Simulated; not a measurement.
Someone proposes this structure and relaxes it. H9Si4 (intended: SMILES [SiH3][Si]([SiH3])[SiH3]), flat 2D drawing taken as the geometry.

```xyz
13

Si     2.0054     1.1578     0.0000
Si    -0.0004    -0.0003     0.0000
Si    -2.0062     1.1578     0.0000
Si    -0.0004    -2.3164     0.0000
H      3.2770     1.8919     0.0000
H      2.7397    -0.1141     0.0000
H      1.2718     2.4284     0.0000
H     -3.2765     1.8912     0.0000
H     -2.7390    -0.1115     0.0000
H     -1.2710     2.4311     0.0000
H     -0.0004    -3.7832     0.0000
H     -1.4669    -2.3164     0.0000
H      1.4666    -2.3164     0.0000
```
Charge 0, spin multiplicity 2.

Does this structure survive relaxation with B3LYP (VWN5)/def2-TZVP, unrestricted as run, and what comes out?

After 66 energy evaluations the energy has fallen by 93.0 kcal/mol and it ends as separated H3Si2 + H3Si + H3Si (closest contact Si2···H13 4.0 Å). Against the intended bonding: No longer counted as bonds: Si1–H7 (1.47 → 2.72 Å), Si2–Si3 (2.32 → 8.51 Å), Si2–Si4 (2.32 → 4.57 Å). Newly counted as bonds: Si2–H7 (2.74 → 1.52 Å). The end point (Cs): saddle of order 3 or more (726i, 720i, 101i, 16i cm⁻¹; values under 40i may be noise). The lowest imaginary mode moves mainly H8, H9, H10.
Followed downhill from there, the structure relaxes by a further 75.8 kcal/mol and now it ends as separated H6Si3 + H3Si (closest contact H7···H10 6.7 Å). Newly counted as bonds: Si2–Si4 (4.57 → 2.33 Å). The end point (C1): no bound minimum reached, the pieces stay far apart (the largest imaginary mode left, 13i cm⁻¹, may be noise).

Final geometry:
```xyz
13

Si     4.2571    -0.0980    -0.1086
Si     2.1504    -0.5486    -0.0541
Si    -5.7311     3.1096     0.1929
Si     1.4286    -2.7574     0.1254
H      4.7759     1.2751    -0.2857
H      5.2343    -1.0048     0.5291
H      1.2446     0.4182    -0.7191
H     -6.9357     3.8463    -0.2615
H     -5.7669     1.6981    -0.2619
H     -4.4908     3.7842    -0.2619
H      0.9767    -3.3017    -1.1788
H      0.2973    -2.8514     1.0808
H      2.5593    -3.5699     0.6332
```

Another start of this set ends 52.2 kcal/mol lower at this level (the intended structure, SMILES [SiH3][Si]([SiH3])[SiH3]; C3v). At the final end point (C1) <S²> = 0.75. Which piece holds the spin is not read from the run. At the first end point (the Cs saddle): <S²> is 1.76 against 0.75 for a pure state, so the energy is that of a mixture of spin states. At the end point: Distances between the pieces and their soft modes are only loosely converged. Bonds are judged by distance (1.2 times the sum of covalent radii, 1.32 for bridging hydrogen, 1.5 where pieces are held stiffly; atoms across a flat four-ring of two O, N, S or halogen bridges, and doubly bridged s-block atoms, are not joined).
